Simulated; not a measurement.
Valence configurations of Hs I (all share [Rn]). Method: Dirac Kohn-Sham, PBE, spin-unpolarised, spherical densities, point nucleus; open shells fill j = l - 1/2 first; computed with a radial shooting solver on a logarithmic mesh with Libxc functionals. Energies are relative to 5f14 6d6 7s2; eigenvalues in eV.

valence           E (eV)  e(5f5/2)  e(5f7/2)  e(6d3/2)  e(6d5/2)  e(7p1/2)
5f14 6d6 7s2       0.000   -44.005   -39.524    -5.988    -4.122         -
5f14 6d6 7p2      10.943   -46.406   -41.925    -8.027    -6.054    -3.516
5f14 6d7 7s1       3.608   -42.888   -38.409    -5.325    -3.539         -
5f14 6d6 7s1 7p1   5.378   -45.253   -40.772    -7.060    -5.138    -2.965
5f13 6d6 7s2 7p1  40.928   -52.630   -48.014    -9.069    -6.819    -3.277
5f13 6d5 7s2 7p2  44.960   -55.386   -50.766   -11.025    -8.635    -4.111
5f13.5 6d6.5 7s2  18.317   -46.956   -42.410    -6.531    -4.543         -
5f12 6d7 7s1 7p2  90.836   -59.911   -55.162   -11.297    -8.766    -3.915
5f13 6d7 7s2      37.869   -49.917   -45.304    -7.070    -4.961         -
5f14 6d8           7.423   -41.936   -37.458    -4.775    -3.063         -

NIST lists [Rn] 5f14 6d6 7s2 as the ground configuration; this level of theory agrees among the configurations tried. The energies are those of spherical spin-averaged densities, not of single terms.

Timing: 10 timed runs behind this took 0.32 to 0.34 s of wall time each (median 0.33 s), on one thread (processor not recorded).
